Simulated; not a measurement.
Basis sets compared for BCl2Me (CH3BCl2). Total charge 0; singlet. Geometry PBE-D4/def2-SVP. The program on 4 threads of Arm Neoverse V2 on a shared host; times are rough, and most runs start from earlier orbitals.

Cartesian coordinates in Å:
```
B -0.684 0.389 -0.158
Cl -1.688 -0.075 -1.535
Cl -1.297 1.658 0.906
C 0.673 -0.331 0.130
H 0.450 -1.256 0.709
H 1.363 0.276 0.746
H 1.182 -0.661 -0.798
```

Binding counts from free atoms (B doublet, Cl doublet, C triplet, H doublet) in the same basis, without a counterpoise term.

```json
{"level": "PBE-D4/def2-SVP", "functions": "79", "energy (Eh)": "-984.4491", "HOMO (eV)": "-7.29", "LUMO (eV)": "-1.94", "binding per atom (eV)": "3.99", "wall time": "0.5 s"}
{"level": "PBE-D4/def2-TZVP", "functions": "154", "energy (Eh)": "-984.8359", "HOMO (eV)": "-7.52", "LUMO (eV)": "-2.24", "binding per atom (eV)": "3.94", "wall time": "0.9 s"}
{"level": "r2SCAN-D4/def2-TZVP", "functions": "154", "energy (Eh)": "-985.2049", "HOMO (eV)": "-7.87", "LUMO (eV)": "-1.92", "binding per atom (eV)": "3.89", "wall time": "1.9 s"}
{"level": "PBE0-D4/def2-SVP", "functions": "79", "energy (Eh)": "-984.5417", "HOMO (eV)": "-8.79", "LUMO (eV)": "-1.04", "binding per atom (eV)": "3.94", "wall time": "0.6 s"}
{"level": "PBE0-D4/def2-TZVP", "functions": "154", "energy (Eh)": "-984.9229", "HOMO (eV)": "-8.95", "LUMO (eV)": "-1.28", "binding per atom (eV)": "3.89", "wall time": "1.2 s"}
```

(1) Estimate the rows for PBE-D4/def2-TZVPD, r2SCAN-D4/def2-TZVPD, PBE0-D4/def2-TZVPD.

## Answers

(1) 
| level | functions | energy (Eh) | HOMO (eV) | LUMO (eV) | binding per atom (eV) | wall time |
| --- | --- | --- | --- | --- | --- | --- |
| PBE-D4/def2-TZVPD | 193 | -984.8372 | -7.57 | -2.34 | 3.94 | 1.4 s |
| r2SCAN-D4/def2-TZVPD | 193 | -985.2057 | -7.90 | -1.99 | 3.89 | 2.7 s |
| PBE0-D4/def2-TZVPD | 193 | -984.9239 | -8.99 | -1.38 | 3.89 | 1.7 s |
